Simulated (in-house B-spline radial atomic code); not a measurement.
## Ra8+: [Ne] 3p6 3d10 4s2 4p6 4d10 4f14 5s2 5p6 5d10 6s2 6p2 (with a hole in an inner shell)

Computed with a B-spline radial code for spherical atoms: Dirac-Hartree-Fock, average of configuration, Fermi nucleus of rms radius 5.7211 fm.

Z_r = [3n² - l(l+1)]/(2<r>); Z_e = n√(-2ε); the last column is Slater's effective charge. Values are occupation-weighted means over j. An effective charge above Z reflects the relativistic contraction of the inner shells.

```
shell  electrons   ε (eV)  <r> (bohr)     Z_r    Z_e  Slater
   1s          2  -105010     0.01456  102.99  87.85   87.70
   2s          2   -19690     0.06043   99.29  76.08   83.85
   2p          6   -16903     0.05563   89.87  70.49   83.85
   3p          6  -4299.2      0.1586   78.81  53.33   77.45
   3d         10  -3462.2       0.145   72.41  47.86   68.85
   4s          2  -1408.1      0.3389   70.82  40.69   61.95
   4p          6  -1134.6      0.3594   63.99  36.53   61.95
   4d         10  -807.39      0.3733   56.26  30.81   50.85
   4f         14  -467.63      0.3686   48.83  23.45   39.45
   5s          2  -396.98      0.7151   52.44  27.01   32.35
   5p          6  -307.84      0.7916   46.11  23.78   32.35
   5d         10  -195.83      0.9205   37.48  18.97   18.85
   6s          2  -135.68       1.484   36.40  18.95   13.65
   6p          2  -111.12       1.681   31.54  17.15   13.65
```

The least bound orbital is 6p3/2 at -107.8 eV, and it is also the most diffuse (<r> = 1.724 bohr).

Spin-orbit splittings of the orbital energies (j = l + 1/2 above j = l - 1/2 when positive): 2p 3089 eV, 3p 720 eV, 3d 149.1 eV, 4p 190.9 eV, 4d 36.35 eV, 4f 9.615 eV, 5p 44.07 eV, 5d 6.87 eV, 6p 9.821 eV.

For the 1s electron the small component carries 11.5 % of the norm, the zero-frequency Breit interaction raises the level by 432.7 eV, self-energy by 293.1 eV, and vacuum polarisation lowers it by 68.56 eV.

Timing: the calculation behind this took 2.1 s of wall time on one thread (processor not recorded).
